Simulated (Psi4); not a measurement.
CHOS, charge +1, singlet, geometry from GFN2-xTB.

Input for Psi4:
```
memory 2 GB

molecule mol {
1 1
  O    -0.051685    0.007582   -1.622180
  C     0.028890   -0.021204   -0.402282
  S    -0.022332    0.026657    1.103045
  H     0.597450   -0.359945   -2.257586
}

set basis cc-pvdz
set reference rks

energy('wb97x-v')
print_variables()
```

### Question
What does this run give for the nuclear repulsion energy, number of basis functions, total energy?

### Answer

nuclear repulsion energy: 87.7285 Eh
number of basis functions: 51
total energy: -13923.5685 eV

### Question
Roughly what does it cost on one core?

### Answer
very roughly 22 core-seconds.
